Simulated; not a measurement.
Program: an electronic-structure code. Geometries: PBE0-D4/def2-TZVP. ΔE: electronic, gas phase. CCSD(T)/CBS adds triple-zeta CCSD(T) − MP2 to the extrapolated MP2 energy (def2 sets, frozen cores). This one scheme is used for every species. Functionals use def2-TZVPP. B3LYP here is the variant with VWN-RPA as its local correlation; programs differ in this. Scalar relativity is left out up to krypton. Each species was taken in one conformer, which may not be the lowest.

Consider the substitution at a C–C bond: `[CH3][Zn][CH2]C=O` + HCl → `[CH3][Zn][CH2]Cl` + `C=O`.

| level | ΔE (kcal/mol) | difference from CCSD(T)/CBS |
| --- | --- | --- |
| PBE-D4 | 21.2 | 1.5 |
| r2SCAN-D4 | 22.1 | 2.4 |
| PBE0-D4 | 21.5 | 1.8 |
| ωB97M-V | 20.0 | 0.3 |
| B2PLYP | 20.2 | 0.5 |
| PBE | 21.0 | 1.3 |
| r2SCAN | 22.0 | 2.3 |
| PBE0 | 21.3 | 1.6 |
| B3LYP | 19.9 | 0.2 |
| MP2/def2-TZVPP | 21.4 | 1.7 |
| CCSD/def2-TZVPP | 20.2 | 0.5 |
| CCSD(T)/def2-TZVPP | 20.4 | 0.7 |
| HF/def2-QZVPP | 18.8 | -0.9 |
| MP2/def2-QZVPP | 21.0 | 1.3 |
| SCS-MP2/def2-QZVPP | 19.4 | -0.3 |
| HF/CBS(def2) | 18.8 | -0.9 |
| CCSD(T)/CBS | 19.7 | 0 |

Largest T1 diagnostic among the species: 0.015.

In def2-TZVPP, CCSD(T) changes the Hartree–Fock value by +1.5 kcal/mol (the triples alone add +0.2 kcal/mol) and MP2 by +2.5 kcal/mol.

Wall times of runs on species here (2 to 11 atoms): CCSD(T)/def2-TZVPP single point (2 runs), 0.25 to 1 s each on 2 threads; PBE0-D4/def2-TZVP relaxation (4 runs), 0.65 to 33 s each on 2 to 4 threads, plus one NVIDIA H100 GPU for one of the runs. They ran on AMD EPYC 7R13 or Arm Neoverse N1 (where recorded). Some hosts and some GPUs were shared with other jobs. The program was a development build.
